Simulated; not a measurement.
Molecule: C3H8S (charge 0, singlet). 
Structure (B3LYP-D3(BJ)/def2-TZVP minimum search):
```xyz
12

C     -2.4057     0.1959    -0.1095
C     -0.9818     0.3628     0.4177
C      0.0462    -0.3022    -0.4884
S      1.7678    -0.2020     0.1171
H     -2.6783    -0.8597    -0.1806
H     -3.1274     0.6822     0.5488
H     -2.5142     0.6342    -1.1043
H     -0.7434     1.4264     0.5089
H     -0.8972    -0.0589     1.4217
H     -0.0003     0.1052    -1.4992
H     -0.1489    -1.3738    -0.5657
H      1.8724     1.1370     0.0777
```

Dipole moments at this geometry, in debye (magnitudes).

```tsv
level	program	dipole (D)
revPBE/def2-TZVPD	unnamed code	1.76
r2SCAN/def2-TZVPD	unnamed code	1.82
B3LYP/def2-TZVPD	unnamed code	1.74
LC-wPBE/def2-TZVPD	unnamed code	[?]
wB97X-V/def2-TZVPD	unnamed code	1.78
CCSD(T)/aug-cc-pV(D+d)Z	unnamed code	[?]
```

Q: What belongs in the gaps?

A: 
- LC-wPBE/def2-TZVPD, dipole (D): 1.80
- CCSD(T)/aug-cc-pV(D+d)Z, dipole (D): 1.70
